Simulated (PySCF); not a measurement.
Some computed properties have been withheld. Give your best values.

W(IMe)(CO)5, C10H8N2O5W (singlet state).
SMILES: `Cn1cc[n+](C)[c-]1->[W](<-[C-]#[O+])(<-[C-]#[O+])(<-[C-]#[O+])(<-[C-]#[O+])<-[C-]#[O+]`

| property | level | value |
| --- | --- | --- |
| rotational constants A, B, C | PBE0-D3(BJ)/def2-SVP | ? |
| dipole moment | CAM-B3LYP/def2-SVPD | 8.21 D |
| HOMO energy | CAM-B3LYP/def2-SVPD | ? |
| LUMO energy | CAM-B3LYP/def2-SVPD | ? |
| lowest singlet excitation | TDDFT CAM-B3LYP/def2-SVPD | ? |
| strongest line among the 10 lowest singlet transitions | TDDFT CAM-B3LYP/def2-SVPD | S7 at 3.70 eV (335 nm, f = 0.017) |
| lowest triplet excitation (Tamm–Dancoff) | TDA CAM-B3LYP/def2-SVPD | 2.91 eV |
| static isotropic polarisability | CAM-B3LYP/def2-SVPD | ? |
| 13C chemical shifts (computed TMS as zero) by class | GIAO KT2/pcSseg-1 (def2-TZVP on W) | 197.4 (1 C), 194.0 (4 C), 180.6 (1 C), 116.9 (2 C), 41.4 (2 C) ppm |
| 1H chemical shifts (computed TMS as zero) by class | GIAO KT2/pcSseg-1 (def2-TZVP on W) | ? |

Gas-phase values; electronic properties from PySCF, density fitting. Isolated species at its PBE0-D3(BJ)/def2-SVP geometry, gas phase. Atoms past krypton carry effective core potentials; spin–orbit coupling is left out. Atoms bound to W lack the heavy atom's spin–orbit term in their shielding, so their NMR values are less reliable. NMR classes are plain means over equivalent atoms (diastereotopic ones count apart unless rotation or inversion swaps them), as if these changed places fast; in this geometry the members of some classes differ.

Give the lowest singlet excitation.

3.30 eV (375 nm, f = 0.000).

Give the LUMO energy.

-0.38 eV.

What is the static isotropic polarisability?

203.4 au.

What is the HOMO energy?

-6.91 eV.

What are the rotational constants A, B, C?

0.459, 0.314, 0.275 GHz.

What are the 1H chemical shifts (computed TMS as zero) by class?

6.59 (2 H), 3.83 (6 H) ppm.

In wavenumbers S1 is 26600 cm⁻¹ (1 eV = 8065.54 cm⁻¹). No computed singlet falls in the visible range (750 to 380 nm, 1.65 to 3.26 eV); S1 lies 0.04 eV above its blue end. The vertical singlet–triplet gap S1 − T1 is 0.39 eV (TDDFT singlet less Tamm–Dancoff triplet; S1: HOMO−1→LUMO+1, weight 0.61, beside HOMO→LUMO+2, weight 0.37; T1: HOMO→LUMO, weight 0.85). In atomic units the dipole is 3.23 e·bohr (1 au = 2.5417 D).

For the NMR shielding job (KT2/pcSseg-1 (def2-TZVP on W)), on Intel Xeon 6975P-C, 2 threads, shared host with 192 logical CPUs at a one-minute load of 33, this took 93 s wall, 3.4 min CPU and 3.4 GiB of memory at its peak.
